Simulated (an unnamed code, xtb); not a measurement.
One start relaxed at several levels (xtb for GFN2-xTB, else the unnamed code in def2-TZVP; the unnamed code runs restricted): SiH(Me)3 (intended: SMILES C[SiH](C)C), flat 2D drawing taken as the geometry.

```xyz
14

Si    -0.5067     0.0920     0.1397
C     -0.4063    -1.3081     1.4248
C     -0.6071     1.4921    -1.1454
C      1.3005    -0.2359    -0.3588
H     -1.9081     0.3463     0.5262
H     -0.3489    -2.1076     2.1587
H     -1.4379    -1.1209     1.7093
H      0.6242    -1.5912     1.2319
H     -0.6645     2.2910    -1.8788
H     -1.6397     1.6794    -0.8606
H      0.4094     1.4038    -1.5171
H      2.3326    -0.4231    -0.6434
H      1.3693     0.5342    -1.1212
H      1.4832    -1.0520     0.3347
```
Charge 0, spin multiplicity 1.

Bonds are judged by distance (1.2 times the sum of covalent radii, 1.32 for bridging hydrogen, 1.5 where pieces are held stiffly; atoms across a flat four-ring of two O, N, S or halogen bridges, and doubly bridged s-block atoms, are not joined).

```tsv
level	first stationary point	lowering from it (kcal/mol)	final structure	point group	C–Si bonds (Å)	C–H bonds (Å)	Si–H bonds (Å)	lowest mode (cm⁻¹)	rough cost (core-s, shared machine)
GFN2-xTB	minimum	0.0	same bonds	C3v	1.903	1.086 to 1.087	1.475	102	-
PBE	minimum	0.0	same bonds	C3v	1.886	1.100 to 1.101	1.504	144	600
PBE0	minimum	0.0	same bonds	C3v	___	___	___	___	900
```

Q: Estimate the withheld PBE0 entries.

A: 
- PBE0, C–Si bonds (Å): 1.875
- PBE0, C–H bonds (Å): 1.093 to 1.094
- PBE0, Si–H bonds (Å): 1.495
- PBE0, lowest mode (cm⁻¹): 148

The run left the plane of its flat start without a push: numerical noise or an electronic solution of lower symmetry broke it.
